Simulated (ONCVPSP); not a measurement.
## Building the ONCV potential for Pu (Z = 94) (revPBE, scalar-relativistic).

plutonium, optimised norm-conserving Vanderbilt (ONCV), made with ONCVPSP 4.0.1 (revPBE, scalar-relativistic). Core [Xe] 4f14 5d10, reference 5f5 6s2 6p6 6d1 7s2. Waves: 6s+7s: rc 2.15 bohr, ncon 3, nbas 8, qcut 5 1/bohr, 2 projectors; 6p: rc 2.00 bohr, ncon 5, nbas 8, qcut 4.6 1/bohr, 1 projector; 6d: rc 2.45 bohr, ncon 4, nbas 7, qcut 4.3 1/bohr, 1 projector; 5f: rc 1.35 bohr, ncon 4, nbas 9, qcut 13.6 1/bohr, 2 projectors, debl 2.8 Ha. Local part: polynomial inside 1.05 bohr (lpopt 2, dvloc0 0 Ha). Core correction: none.

Results:

```
Cutoffs needed      : 62 Ha and 72 Ha (the cutoffs (Ha) at which the residual kinetic energy of the hardest occupied pseudo-wave falls to 1 and 0.1 mHa per electron)
Ghost test          : ghosts flagged at negative energy: s at -40.0 eV, p at -16.5 eV; GHOST(+) flagged for d at 32.0 eV; a true bound ghost makes a file unfit for plane-wave use
Configuration tests : 1 of 4 tests not solved or not reliable
```

Generation and tests took about 6.6 s on one core of a shared server CPU.
